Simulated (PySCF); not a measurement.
AlFH₄O₃, neutral, multiplicity 1. Atoms are numbered in the order given.

```xyz
9

Al     0.1962    -0.1242    -0.1283
F      1.2834     1.1198     0.1996
O      0.6703    -1.7265     0.2191
H      1.4523    -1.9487     0.7304
O     -0.9571     0.1294    -1.3896
H     -0.9953    -0.3574    -2.2157
O     -1.1866     0.5596     1.1090
H     -1.8659     0.7116     0.4199
H     -0.9049     1.4318     1.4301
```

Geometry optimised at B3LYP-D3(BJ)/def2-SVP. The structure was generated by enumeration; whether it is a known compound was not checked. One conformer was computed; it need not be the lowest.

All values below come from PBE/def2-TZVP run with PySCF.

ESP charges are fitted to the potential on shells at 1.4 to 2.0 van der Waals radii. Atomic charges (e):

```json
[
 {"atom": "Al1", "Löwdin": "-0.54", "Mulliken": "0.56", "ESP fit": "1.07", "IAO": "___", "meta-Löwdin": "1.23"},
 {"atom": "F2", "Löwdin": "-0.04", "Mulliken": "-0.36", "ESP fit": "-0.48", "IAO": "-0.58", "meta-Löwdin": "-0.55"},
 {"atom": "O3", "Löwdin": "-0.12", "Mulliken": "-0.53", "ESP fit": "-0.79", "IAO": "___", "meta-Löwdin": "-0.78"},
 {"atom": "H4", "Löwdin": "0.18", "Mulliken": "0.30", "ESP fit": "0.40", "IAO": "0.36", "meta-Löwdin": "0.35"},
 {"atom": "O5", "Löwdin": "-0.14", "Mulliken": "-0.59", "ESP fit": "-0.88", "IAO": "___", "meta-Löwdin": "-0.80"},
 {"atom": "H6", "Löwdin": "0.17", "Mulliken": "0.31", "ESP fit": "0.45", "IAO": "0.36", "meta-Löwdin": "0.35"},
 {"atom": "O7", "Löwdin": "0.06", "Mulliken": "-0.43", "ESP fit": "-0.61", "IAO": "___", "meta-Löwdin": "-0.55"},
 {"atom": "H8", "Löwdin": "0.22", "Mulliken": "0.37", "ESP fit": "0.42", "IAO": "0.40", "meta-Löwdin": "0.38"},
 {"atom": "H9", "Löwdin": "0.21", "Mulliken": "0.36", "ESP fit": "0.42", "IAO": "0.40", "meta-Löwdin": "0.38"}
]
```

Question: What belongs in the gaps? (Estimate from the structure and the level; the computed values follow.)

Answer: 
- Al1, IAO: 1.34
- O3, IAO: -0.82
- O5, IAO: -0.85
- O7, IAO: -0.60
